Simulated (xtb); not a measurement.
CH2NO, charge -1, singlet, geometry from GFN2-xTB (a state made from the parent by changing its charge). Base run: xtb 6.7.1 with GFN2-xTB.

xtb was given this input:
```
$ xtb mol.xyz --gfn 2 --chrg -1 --json

# file mol.xyz
5

N      0.89461821    -0.77000683    -0.05385205
C     -0.27414061    -0.22065679     0.04968248
O     -0.64358705     0.97086377     0.00844482
H      1.60645784    -0.03987476    -0.19427966
H     -1.07524524    -1.01304683     0.20559058
```

Each row names what was changed in the base input (with any setting that the change needs).

```csv
change,ΔE vs base (mEh),HOMO-LUMO gap (eV),G_solv (kcal/mol),SCF cycles
base,0.000,5.26,-,11
etemp = 10000,___,___,-,10
alpb = acetone,___,___,___,10
gbsa = chcl3,-95.964,5.29,-60.67,10
alpb = ether,-87.937,5.26,-55.39,9
acc = 1000,0.004,5.26,-,5
acc = 30,0.000,5.26,-,8
```

Problem. Some entries are withheld; supply them.

Solution. 
- etemp = 10000, ΔE vs base (mEh): -8.974
- etemp = 10000, HOMO-LUMO gap (eV): 5.38
- alpb = acetone, ΔE vs base (mEh): -93.708
- alpb = acetone, HOMO-LUMO gap (eV): 5.25
- alpb = acetone, G_solv (kcal/mol): -58.91

ALPB and GBSA are two models with their own fitted parameters for each solvent, which aren't always the measured dielectric constant.
